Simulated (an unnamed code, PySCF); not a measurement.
C3H6BFO, SMILES C=CB(F)CO. Atoms are numbered in the order given.

```xyz
12

C      2.3486     0.0175    -0.5431
C      1.0903    -0.4460    -0.5002
B     -0.0248     0.2946     0.3013
F      0.3091     1.3741     1.0262
C     -1.5430    -0.1446     0.3237
O     -1.8720    -1.2385    -0.5191
H      3.1460    -0.4888    -1.1000
H      2.6290     0.9349    -0.0118
H      0.8428    -1.3698    -1.0368
H     -2.1991     0.7354     0.1493
H     -1.7735    -0.4569     1.3601
H     -1.6757    -0.9809    -1.4262
```
Charge 0, spin multiplicity 1.

Geometry: ωB97X-D3(BJ)/def2-SVP. The structure was generated by enumeration, and PubChem lists no compound with its InChIKey, so it may never have been made. Other conformers were not sampled.

Two levels are set side by side: PBE-D3(BJ)/def2-SVP (unnamed code) and ωB97X-D3(BJ)/def2-SVP (PySCF). Each level has its own optimised geometry; the coordinates shown are those of the second. Frequencies come from the Hessian of PySCF at each geometry. Differences are taken from unrounded values.

| quantity | ωB97X-D3(BJ) | PBE-D3(BJ) | PBE-D3(BJ) minus ωB97X-D3(BJ) |
|---|---|---|---|
| mean bond length (Å) | 1.247 | 1.254 | 0.007 |
| bond C1–C2 (Å) | 1.342 | 1.352 | 0.011 |
| bond C2–B3 (Å) | 1.560 | 1.559 | -0.001 |
| bond B3–F4 (Å) | 1.342 | 1.349 | 0.007 |
| bond B3–C5 (Å) | 1.581 | 1.581 | 0.001 |
| bond C5–O6 (Å) | 1.420 | 1.426 | 0.007 |
| bond C1–H7 (Å) | 1.097 | 1.104 | 0.007 |
| bond C1–H8 (Å) | 1.097 | 1.104 | 0.008 |
| bond C2–H9 (Å) | 1.097 | 1.105 | 0.008 |
| bond C5–H10 (Å) | 1.111 | 1.123 | 0.011 |
| bond C5–H11 (Å) | 1.107 | 1.117 | 0.010 |
| bond O6–H12 (Å) | 0.963 | 0.974 | 0.011 |
| highest harmonic wavenumber (cm⁻¹) | 3894 | 3714 | -180 |
| mean harmonic wavenumber (cm⁻¹) | 1351 | 1296 | -55 |
| zero-point energy (kcal/mol) | 57.93 | 55.57 | -2.35 |

Exact exchange shortens and stiffens bonds; PBE has none. Differences between two approximate levels are no errors against the true value.
